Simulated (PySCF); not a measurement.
**Structure elucidation problem**

Molecular formula: C₅H₄F₄O. Simulated spectra:

$^{1}$H NMR (500 MHz, computed): δ 8.01 (m, 1H), 2.47 (d, 3H).

$^{13}$C{$^{1}$H} NMR (computed): δ 165.7 (CH), 159.1 (C), 131.9 (C), 128.1 (C), 17.2 (CH3).

- shielding tensors at PBE0/pcSseg-1 (GIAO)
- geometry from GFN2-xTB
- run in PySCF 2.14.0 with density-fitted response routines
- isolated molecule, averaged over atoms made equivalent by symmetry, fast rotation or ring inversion, a single conformation, no relativistic terms

References, each an isolated molecule treated in the same way: TMS for $^{1}$H (σ = 31.72 ppm) and $^{13}$C (σ = 186.93 ppm).

Task: Which of these isomers gave the spectra?
A. O=C(F)[C@@H]1C[C@H]1C(F)(F)F
B. C=C(O/C=C\F)C(F)(F)F
C. F[C@@H]1C[C@]2(F)O[C@]2(F)[C@@H]1F
D. C/C=C(/C(=O)F)C(F)(F)F
E. FC1=C(C(F)(F)F)COC1
F. FC1=COC[C@@H]1C(F)(F)F

Result: D. 

1. The formula gives 2 degrees of unsaturation (no ring in the answer).
2. 5 carbon signals for 5 carbons: no two carbons are equivalent.
3. Carbon types of the structure: 3 × C, 1 × CH, 1 × CH3, which accounts for all hydrogens.
4. δC 165.7: β carbon of a C=C–C=O unit; conjugation with the carbonyl draws π density from the β position.
5. δC 159.1: carbonyl carbon.
6. δC 131.9: CF3 carbon; 3 electronegative neighbours deshield it.
7. δC 128.1: α carbon of a C=C–C=O unit; as expected for a trigonal carbon in a double bond.
8. δH 2.47: hydrogen on an allylic methyl carbon; allylic position.

The others: C=C(O/C=C\F)C(F)(F)F would give 4 signals for carbon-bound and other non-exchanging H, not 2; O=C(F)[C@@H]1C[C@H]1C(F)(F)F would give 4 signals for carbon-bound and other non-exchanging H, not 2; FC1=C(C(F)(F)F)COC1 has carbons computed at 168.5, 129.7, 110.7, 77.1, 76.2, with a different DEPT pattern; FC1=COC[C@@H]1C(F)(F)F would give 4 signals for carbon-bound and other non-exchanging H, not 2; F[C@@H]1C[C@]2(F)O[C@]2(F)[C@@H]1F would give 4 signals for carbon-bound and other non-exchanging H, not 2.

Splittings by $^{19}$F in the carbon and heteronuclear signals aren't shown, as no couplings were computed. Shifts are as computed. Against solution values, carbons near 30 ppm lie about +3 ppm off and those near 130 ppm about +5 ppm. Of 1211 compounds with measured shifts, 218 miss one by over three times the rms of a fit or turn the order of signals round; such compounds aren't used in these exercises. Multiplicities follow the n + 1 count of equivalent neighbours, as no J values were calculated; m marks all less simple cases, F and P coupling included.

Cost: 6 timed runs behind this (PBE0/pcSseg-1 NMR shielding; inputs of 14 atoms) took 22 to 76 s of wall time each (median 32 s), on one thread of various Arm Neoverse and Intel Xeon processors (where recorded). Some hosts were shared with other jobs.
